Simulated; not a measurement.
The numbers below are computed, except where a source is named.
Task: The curium ion Cm6+, configuration [Rn] 5f3.75 7p0.25 (fractional occupations, a model configuration). Code: a radial shooting solver on a logarithmic mesh with Libxc functionals. Model: scalar-relativistic Kohn-Sham, TASK exchange with Perdew-Wang LDA correlation, spin-polarised, spherical densities, finite nucleus; open shells are filled with parallel spins first (spin-orbit coupling, left out, can overturn this in heavy ions); meta-GGA in the generalised Kohn-Sham scheme; Fermi nuclear charge, rms radius 5.8153 fm. Some entries of the table are withheld. Estimate them.

orbital,occ.,eigenvalue (eV),<1/r> (bohr^-1)
1s up,1,-128942.3,132.6
1s down,1,-128942.3,132.6
2s up,1,-24630.07,31.30
2s down,1,-24630.06,31.30
2p up,3,-20171.32,25.51
2p down,3,-20171.30,25.51
3s up,1,-6389.384,11.50
3s down,1,-6388.569,11.50
3p up,3,-5161.109,9.881
3p down,3,-5160.243,9.882
3d up,5,-4158.658,9.113
3d down,5,-4157.969,9.114
4s up,1,-1743.338,5.034
4s down,1,-1742.848,5.033
4p up,3,-1341.022,4.381
4p down,3,-1340.628,4.380
4d up,5,-958.1118,3.956
4d down,5,-957.6489,3.955
4f up,7,-560.8464,3.615
4f down,7,-560.0290,3.615
5s up,1,-465.8614,2.303
5s down,1,-463.5655,2.311
5p up,3,-337.6931,1.980
5p down,3,-334.5528,1.988
5d up,5,-207.3627,(1)
5d down,5,-203.3918,(2)
6s up,1,(3),(4)
6s down,1,(5),(6)
6p up,3,-97.2863,0.8810
6p down,3,-94.7186,0.8642
5f up,3.75,-84.6039,1.231
7p up,0.25,-39.7848,0.3980

Result: 
(1) 5d up <1/r> (bohr^-1): 1.671
(2) 5d down <1/r> (bohr^-1): 1.678
(3) 6s up eigenvalue (eV): -133.8827
(4) 6s up <1/r> (bohr^-1): 1.049
(5) 6s down eigenvalue (eV): -130.3759
(6) 6s down <1/r> (bohr^-1): 1.036

Time and hardware: the run behind this needed 0.38 s of wall time on one thread (processor not recorded).
